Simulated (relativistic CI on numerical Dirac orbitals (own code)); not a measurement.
**Lr18+: computed level list**

Method of calculation: Dirac-Coulomb-Breit CI, separate exchange-only KLI orbitals for each configuration, model QED (radiative potential, 1s self-energy scaled to tabulated hydrogen-like ionisation energies), unscaled Slater integrals (own radial code, finite nucleus).

Configurations in the expansion (outside the closed core [Xe] 4f14 5d10): 5f5 6s2, 5f4 6s2 6p, 5f6 6s, 5f3 6s2 6p 7s, 5f4 6s2 7s, 5f4 6s2 8s, 5f3 6s2 7s2, 5f2 6s2 6p 7s2, 5f2 6s2 7s2 8s. Double excitations out of closed p, d and f shells are left out; levels of such configurations are missing from the list, as are those of other unlisted configurations, and high levels can miss mixing partners.

The lowest level is 5f5 6s2 6H°_5/2, with 37 % of that term; Hund's rules for 5f5 6s2 give 6H° with J = 5/2, in agreement.

```tsv
No.	Configuration	Term	J	E (cm⁻¹)	%	Lifetime (s)	jj configuration (%)
1	5f5 6s2	6H°	5/2	0.0	37		5f5/2^5 (76)
2	5f5 6s2	6H°	7/2	17123.3	60	3.67e-03	5f5/2^4 5f7/2 (82)
3	5f5 6s2	6H°	5/2	22876.4	27	3.60e-03	5f5/2^4 5f7/2 (70)
4	5f5 6s2	6F°	3/2	24211.9	47	7.32e-03	5f5/2^4 5f7/2 (85)
5	5f5 6s2	6F°	1/2	27221.5	62	4.12e-01	5f5/2^4 5f7/2 (69)
6	5f4 6s2 6p	6K°	9/2	27910.2	32		5f5/2^4 6p1/2 (52)
7	5f5 6s2	6H°	9/2	29020.5	46	1.23e-02	5f5/2^3 5f7/2^2 (32)
8	5f5 6s2	6F°	7/2	35293.2	43	7.24e-03	5f5/2^3 5f7/2^2 (47)
9	5f5 6s2	6H°	11/2	35405.9	45		5f5/2^4 5f7/2 (54)
10	5f5 6s2	4M°	15/2	37175.6	22		5f5/2^4 5f7/2 (88)
11	5f5 6s2	6H°	13/2	39887.0	30	2.69e-01	5f5/2^4 5f7/2 (60)
12	5f5 6s2	6F°	9/2	42982.1	36	1.95e-02	5f5/2^4 5f7/2 (46)
13	5f4 6s2 6p	4H°	7/2	44987.4	44		5f5/2^4 6p1/2 (70)
14	5f5 6s2	6F°	5/2	45086.2	33	2.61e-03	5f5/2^3 5f7/2^2 (46)
15	5f5 6s2	6H°	11/2	48297.1	20	4.22e-03	5f5/2^3 5f7/2 6p1/2 (37)
16	5f5 6s2	6H°	5/2	50596.8	17	1.47e-03	5f5/2^3 5f7/2^2 (54)
17	5f4 6s2 6p	6K°	11/2	52014.8	23	3.67e-03	5f5/2^3 5f7/2 6p1/2 (38)
18	5f5 6s2	4I°	9/2	52226.1	36	1.41e-03	5f5/2^3 5f7/2^2 (66)
19	5f5 6s2	4F°	3/2	52583.2	45	1.74e-03	5f5/2^3 5f7/2^2 (74)
20	5f5 6s2	6H°	15/2	53334.4	33	4.95e-03	5f5/2^3 5f7/2^2 (81)
21	5f4 6s2 6p	4G°	5/2	54029.0	16		5f5/2^4 6p1/2 (62)
22	5f5 6s2	6P°	3/2	54083.8	26	5.95e-03	5f5/2^3 5f7/2^2 (41)
23	5f5 6s2	4K°	11/2	55870.4	33		5f5/2^3 5f7/2^2 (44)
24	5f5 6s2	4L°	13/2	56183.4	39	4.02e-03	5f5/2^3 5f7/2^2 (56)
25	5f4 6s2 6p	4H°	9/2	57817.2	27	4.35e-03	5f5/2^3 5f7/2 6p1/2 (78)
26	5f5 6s2	2P°	1/2	58815.4	59	1.57e-03	5f5/2^3 5f7/2^2 (67)
27	5f5 6s2	4G°	7/2	59970.7	32	2.03e-03	5f5/2^3 5f7/2^2 (68)
28	5f5 6s2	4M°	17/2	61549.4	58	3.87e-03	5f5/2^3 5f7/2^2 (92)
29	5f4 6s2 6p	4F°	3/2	61888.7	26	3.06e-02	5f5/2^4 6p1/2 (67)
30	5f4 6s2 6p	6K°	13/2	63606.7	27	7.55e-03	5f5/2^3 5f7/2 6p1/2 (63)
31	5f5 6s2	2G°	7/2	64494.8	28	1.71e-03	5f5/2^3 5f7/2^2 (46)
32	5f4 6s2 6p	4F°	3/2	64506.1	39	1.31e-02	5f5/2^3 5f7/2 6p1/2 (74)
33	5f5 6s2	4G°	9/2	65920.7	31	3.94e-03	5f5/2^3 5f7/2^2 (66)
34	5f5 6s2	4L°	15/2	67588.4	34	1.00e-02	5f5/2^3 5f7/2^2 (51)
35	5f5 6s2	4I°	9/2	68967.5	25	1.87e-03	5f5/2^3 5f7/2^2 (36)
36	5f4 6s2 6p	4H°	7/2	69168.0	25	4.64e-03	5f5/2^3 5f7/2 6p1/2 (70)
37	5f5 6s2	4H°	11/2	70056.8	23	4.03e-03	5f5/2^3 5f7/2^2 (59)
38	5f4 6s2 6p	4G°	5/2	70194.3	16	4.71e-03	5f5/2^3 5f7/2 6p1/2 (61)
39	5f5 6s2	4M°	19/2	70912.9	48	5.37e-02	5f5/2^3 5f7/2^2 (81)
40	5f5 6s2	4G°	5/2	71479.9	19	1.96e-03	5f5/2^3 5f7/2^2 (30)
41	5f5 6s2	4F°	5/2	71614.2	41	2.55e-03	5f5/2^3 5f7/2^2 (51)
42	5f5 6s2	2M°	17/2	71744.0	21	1.00e-01	5f5/2^3 5f7/2^2 (48)
43	5f5 6s2	4K°	13/2	72002.7	42	4.88e-03	5f5/2^3 5f7/2^2 (74)
44	5f5 6s2	4L°	15/2	72735.8	16	8.05e-03	5f5/2^3 5f7/2 6p1/2 (46)
45	5f5 6s2	4I°	9/2	73039.2	18	1.48e-03	5f5/2^3 5f7/2 6p1/2 (48)
```

Energies count from the lowest computed level; ° marks odd parity; lifetimes are radiative, by E1, M1, E2, M2, E3 decay to levels of this space only; some are left blank where a channel outside the calculation adds to the decay or the decay crosses a small, uncertain gap. Filled j subshells are mostly left out of the jj labels.

The mean weight of the leading LS term, summed over parents, in these 45 levels is 34 %, and that of the leading jj configuration (from the same eigenvectors) 60 %, so jj coupling describes them better and the LS labels are nominal.

At this charge transitions that keep the count of f electrons are usually good to a few per cent. Terms inside the open d or f shell come out 10 to 20 % too wide with unscaled integrals. Levels that differ in their count of f electrons can be misplaced by several ten thousand cm⁻¹, since the correlation energy of f electrons is missing or only estimated; rates across such gaps can be off by orders of magnitude.

LS names give the leading component of a level, which can be under half, so a name can repeat, a term be missing and a line seem to break the LS rules.

Cost: the calculation behind this needed 1.9 s on one thread of Intel Xeon Platinum 8375C (Ice Lake). The host was shared with other jobs, which can slow a run.
